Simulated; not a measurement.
# A relaxation, step by step

CH$_{6}$AlClO, singlet, PBE0-D4/def2-TZVP. Settings:

```yaml
hamiltonian: {xc: pbe0, dispersion: d4}
relax: {f_tol: 0.005, max_steps: 200}
```

Start, a step off a saddle point along its unstable mode:

```
10
angstrom
Al 0.0741 0.0067 0.5143
O 1.3070 1.1759 -0.3975
C -1.1017 -1.0349 -0.6117
Cl 1.1640 -0.8728 2.1165
H 0.8101 1.6866 0.0679
H -0.3859 1.5492 0.8904
H 2.2373 1.1894 -0.1189
H -1.9485 -1.3554 0.0052
H -1.5045 -0.4175 -1.4209
H -0.6520 -1.9274 -1.0453
```

```tsv
step	energy less the last (meV)	largest force component (eV/Å)
1	1088.8	6.937
2	286.1	1.247
3	183.2	0.894
4	127.9	1.421
5	53.3	0.400
6	13.3	0.340
7	4.7	0.204
8	1.6	0.113
9	0.8	0.031
10	0.5	0.026
11	0.1	0.019
12	0.0	0.010
13	0.0	0.005
```

Step 6, positions (Å) and forces (eV/Å):

```
atom       x       y       z      Fx      Fy      Fz
 Al1  -0.183   0.187   0.630   0.227  -0.008   0.212
  O2   1.262   1.111  -0.409   0.226   0.340   0.093
  C3  -1.098  -1.007  -0.594   0.020   0.057  -0.151
 Cl4   1.239  -0.823   1.922  -0.062   0.049  -0.034
  H5   1.276   2.045  -0.141  -0.027  -0.307  -0.125
  H6  -0.773   1.530   1.262  -0.058  -0.058  -0.048
  H7   2.125   0.741  -0.158  -0.227  -0.014  -0.019
  H8  -1.925  -1.514  -0.093  -0.069  -0.041   0.018
  H9  -1.510  -0.488  -1.467   0.008  -0.040   0.059
 H10  -0.413  -1.783  -0.952  -0.037   0.022  -0.004
```

Step 10, positions (Å) and forces (eV/Å):

| atom | x | y | z | Fx | Fy | Fz |
| --- | --- | --- | --- | --- | --- | --- |
| Al1 | -0.168 | 0.176 | 0.651 | 0.018 | 0.026 | -0.019 |
| O2 | 1.286 | 1.071 | -0.409 | 0.002 | -0.002 | -0.009 |
| C3 | -1.094 | -0.997 | -0.595 | -0.005 | -0.009 | 0.012 |
| Cl4 | 1.260 | -0.781 | 1.962 | -0.010 | -0.002 | -0.004 |
| H5 | 1.290 | 2.023 | -0.257 | -0.007 | 0.004 | -0.004 |
| H6 | -0.813 | 1.509 | 1.239 | -0.017 | -0.016 | 0.013 |
| H7 | 2.113 | 0.720 | -0.047 | 0.021 | -0.011 | 0.006 |
| H8 | -1.877 | -1.569 | -0.088 | -0.006 | -0.006 | 0.007 |
| H9 | -1.578 | -0.431 | -1.397 | -0.008 | 0.016 | -0.010 |
| H10 | -0.418 | -1.721 | -1.059 | 0.014 | 0.000 | 0.006 |

Step 12, positions (Å) and forces (eV/Å):

```csv
atom,x,y,z,Fx,Fy,Fz
Al1,-0.168,0.179,0.648,0.005,0.000,0.000
O2,1.295,1.064,-0.408,0.000,0.006,0.010
C3,-1.096,-0.995,-0.595,-0.002,0.004,-0.006
Cl4,1.256,-0.782,1.960,-0.001,0.000,-0.001
H5,1.294,2.020,-0.283,0.001,-0.004,-0.005
H6,-0.822,1.504,1.244,0.002,0.000,0.000
H7,2.118,0.724,-0.025,-0.006,-0.002,-0.001
H8,-1.869,-1.576,-0.083,0.001,-0.001,0.001
H9,-1.593,-0.428,-1.389,0.000,-0.004,0.000
H10,-0.415,-1.709,-1.068,-0.001,0.001,0.002
```

Last step (13):

```
atom    x (Å)    y (Å)    z (Å)
 Al1  -0.1689   0.1803   0.6470
  O2   1.2967   1.0628  -0.4071
  C3  -1.0962  -0.9939  -0.5958
 Cl4   1.2547  -0.7826   1.9589
  H5   1.2961   2.0200  -0.2879
  H6  -0.8225   1.5041   1.2442
  H7   2.1172   0.7237  -0.0191
  H8  -1.8650  -1.5793  -0.0817
  H9  -1.5980  -0.4297  -1.3883
 H10  -0.4142  -1.7056  -1.0701
```

Hardware: 4 CPU threads of an Arm Neoverse V1, shared host. Wall time about 33 s.
